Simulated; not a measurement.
This geometry of C2H10Si2 (14 atoms, charge 0, multiplicity 1) is a first-order saddle point.

Level of theory: RKS r2SCAN-D4/6-31G*.

```xyz
14
Properties=species:S:1:pos:R:3
Si -0.008 -0.055 0.329
H -0.255 -0.227 1.796
Si 2.310 0.026 -0.004
H 2.982 -1.223 0.463
H 2.628 0.192 -1.455
H 2.934 1.176 0.718
C -0.828 1.555 -0.261
H -1.575 1.341 -1.035
H -1.341 2.061 0.565
H -0.109 2.264 -0.686
C -0.739 -1.546 -0.575
H -1.824 -1.599 -0.420
H -0.557 -1.480 -1.655
H -0.301 -2.485 -0.218
```

Task: Which two structures does it join? (They come from a converged band through this point; their orientation in space is the band's.)

Result: No bond is made or broken.  The two ends are copies of one structure, up to a mirror image or an exchange of like atoms.

Initial state:

```xyz
14
Properties=species:S:1:pos:R:3
Si -0.039 -0.077 0.314
H -0.365 -0.284 1.761
Si 2.292 0.054 0.111
H 2.959 -1.196 0.583
H 2.692 0.261 -1.315
H 2.852 1.192 0.900
C -0.837 1.533 -0.270
H -1.928 1.490 -0.159
H -0.474 2.393 0.306
H -0.615 1.721 -1.328
C -0.700 -1.543 -0.678
H -1.788 -1.628 -0.571
H -0.476 -1.428 -1.746
H -0.254 -2.488 -0.344
```

Final state:

```xyz
14
Properties=species:S:1:pos:R:3
Si -0.014 -0.055 0.330
H -0.269 -0.204 1.798
Si 2.305 0.035 0.003
H 2.973 -1.226 0.448
H 2.628 0.226 -1.445
H 2.925 1.169 0.753
C -0.820 1.544 -0.273
H -0.642 1.694 -1.345
H -1.906 1.516 -0.114
H -0.426 2.419 0.258
C -0.743 -1.547 -0.571
H -1.828 -1.601 -0.417
H -0.559 -1.484 -1.651
H -0.305 -2.486 -0.211
```

Task: How far does it lie above each of them?

Result: 0.067 eV above the first and 0.067 eV above the second. This is the barrier of this one path; another mechanism may lie lower.

Time of the run: 6.9 min on 2 threads of AMD EPYC 7B13 (Zen 3), with other jobs on the host, peak memory 0.18 GiB.
